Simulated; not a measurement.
Species: W56+. Configuration: [Ne] 3s1 3p6 4s1 (not the ground configuration).

All-electron calculation, Dirac Kohn-Sham, PBE, spin-unpolarised, spherical densities, point nucleus. Program: a radial shooting solver on a logarithmic mesh with Libxc functionals.

Energy parts (Ry):
| part | energy |
|---|---|
| total | -25700.0542 |
| kinetic | 29644.3415 |
| electron-nucleus | -57900.7716 |
| Hartree | 2907.3087 |
| exchange-correlation | -350.9328 |

Orbitals (lengths in bohr, moments of r in powers of bohr; <r^-3> diverges for s and p1/2; r(90%) holds 90 % of the orbital's charge):
orbital  occ.  eigenvalue (Ry)  r(90%)  <r^-3>  <1/r>  small-component weight
1s1/2       2        -5408.275  0.0334       -  87.14                7.79e-02
2s1/2       2        -1178.098   0.119       -  21.41                1.80e-02
2p1/2       2        -1142.575   0.104       -  21.31                1.79e-02
2p3/2       4        -1041.381   0.115   16650  17.93                1.63e-02
3s1/2       1        -459.6612   0.272       -  8.500                6.87e-03
3p1/2       2        -446.2661   0.262       -  8.418                6.79e-03
3p3/2       4        -420.1362   0.278    4538  7.511                6.35e-03
3d3/2       0        -401.6972   0.246   810.1  7.380                6.16e-03
3d5/2       0        -395.5739   0.250   690.4  7.165                6.04e-03
4s1/2       1        -240.3085   0.498       -  4.412                3.46e-03
4p1/2       0        -234.4844   0.492       -  4.370                3.42e-03
4p3/2       0        -224.4980   0.513    1772  4.020                3.26e-03
4f5/2       0        -207.5376   0.436   85.72  3.786                2.99e-03
4f7/2       0        -206.5955   0.439   82.41  3.752                2.97e-03
5s1/2       0        -147.4854   0.792       -  2.702                2.10e-03

The highest occupied level is 4s1/2 at -3269.6 eV. The configuration is held as typed, so some empty levels lie below it. Summed over all electrons, <r^2> = 0.4634 bohr^2, which gives a Langevin (diamagnetic) susceptibility term of -0.367 x 10^-6 cm^3/mol. The density falls to 0.001 e/bohr^3 at r = 0.80 bohr.

Timing: the run behind this took 0.07 s (wall time) on one thread (processor not recorded).
